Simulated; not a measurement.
Consider the ligand exchange at the Si–C bond: `[SiH3][C@H]1O[C@@H]1I` + `[OH][GeH2][SiH3]` → `[SiH3][O][GeH2][SiH3]` + `IC1CO1`.

Calculated with an electronic-structure code (gas phase, PBE0-D4/def2-TZVP geometries, no zero-point term in ΔE). CCSD(T)/CBS is the MP2 limit (def2-TZVPP, def2-QZVPP) plus CCSD(T) − MP2 in def2-TZVPP, frozen cores. DFT in def2-TZVPP. def2 core potentials past Kr. For Ge, I outer-core shells are correlated without core-valence functions, which leaves a few kJ/mol of doubt a bond. Scalar relativity is left out up to krypton. One conformer a species, not always the lowest.

Is it downhill or uphill in electronic energy at CCSD(T)/CBS, and by how much? (Best estimate.)

The program gave: Downhill: ΔE = -112.0 kJ/mol.

What do these levels give: r2SCAN-D4, PBE, PBE0, HF/def2-TZVPP, MP2/def2-TZVPP, SCS-MP2/def2-TZVPP, CCSD(T)/def2-TZVPP, HF/def2-QZVPP, MP2/def2-QZVPP, SCS-MP2/def2-QZVPP, HF/CBS(def2), MP2/CBS(def2)? (Estimate.)

Computed: r2SCAN-D4 -109.5, PBE -96.4, PBE0 -104.9, HF/def2-TZVPP -138.1, MP2/def2-TZVPP -114.0, SCS-MP2/def2-TZVPP -118.4, CCSD(T)/def2-TZVPP -112.9, HF/def2-QZVPP -139.6, MP2/def2-QZVPP -114.0, SCS-MP2/def2-QZVPP -118.2, HF/CBS(def2) -139.8, MP2/CBS(def2) -113.0 kJ/mol.

Largest T1 diagnostic among the species: 0.012.

In def2-TZVPP, CCSD(T) changes the Hartree–Fock value by +25.2 kJ/mol (the triples alone add +4.2 kJ/mol) and MP2 changes it by +24.1 kJ/mol. From PBE to PBE0 (25 % exact exchange), in def2-TZVPP and without D4, ΔE moves by −8.5 kJ/mol.

Wall times of runs on species here (7 to 12 atoms): PBE0-D4/def2-TZVPP single point (4 runs), 1.8 to 3.6 s each; MP2/def2-QZVPP single point (4 runs), 19 to 25 s each; PBE0-D4/def2-TZVP relaxation (4 runs), 18 to 32 s each; CCSD(T)/def2-TZVPP single point (4 runs), 45 s to 4.6 min each. They ran on 2 to 4 threads of Arm Neoverse V1 or Arm Neoverse V2 (where recorded). Some hosts were shared, so the times are rough. The program was a development build.
